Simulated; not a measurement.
Species: the copper ion Cu2+. Configuration: [Ar] 3d9.

Calculated with a radial shooting solver on a logarithmic mesh with Libxc functionals: Dirac Kohn-Sham, PBEsol, spin-unpolarised, spherical densities, point nucleus; open shells fill j = l - 1/2 first.

Energy parts (eV):
part                       energy
total                  -44965.895
kinetic                 45742.365
electron-nucleus      -107756.963
Hartree                 18832.353
exchange-correlation    -1783.650

Orbitals (lengths in bohr, moments of r in powers of bohr):
| orbital | occ. | eigenvalue (eV) | <r> | small-component weight |
|---|---|---|---|---|
| 1s1/2 | 2 | -8866.297 | 0.05216 | 1.09e-02 |
| 2s1/2 | 2 | -1086.720 | 0.2352 | 2.07e-03 |
| 2p1/2 | 2 | -955.4400 | 0.2042 | 2.05e-03 |
| 2p3/2 | 4 | -934.9744 | 0.2076 | 2.02e-03 |
| 3s1/2 | 2 | -139.8954 | 0.7105 | 4.57e-04 |
| 3p1/2 | 2 | -99.1504 | 0.7385 | 4.11e-04 |
| 3p3/2 | 4 | -96.5470 | 0.7490 | 4.01e-04 |
| 3d3/2 | 4 | -29.7725 | 0.9178 | 2.73e-04 |
| 3d5/2 | 5 | -29.4720 | 0.9239 | 2.70e-04 |

The highest occupied level is 3d5/2 at -29.472 eV. For comparison, the ionisation energy in NIST's Atomic Spectra Database is 36.84 eV (measured). In exact Kohn-Sham theory the highest level is minus the ionisation energy, but local and semilocal functionals leave it too shallow, through self-interaction and a potential that decays too fast; potentials with the right tail come closer. The density falls to 0.001 e/bohr^3 at r = 2.92 bohr.

Beside tabulated values, note that spin-unpolarised runs miss the spin-polarisation part of the exchange energy of open shells.

Timing: the calculation behind this took 0.12 s of wall time on one thread (processor not recorded).
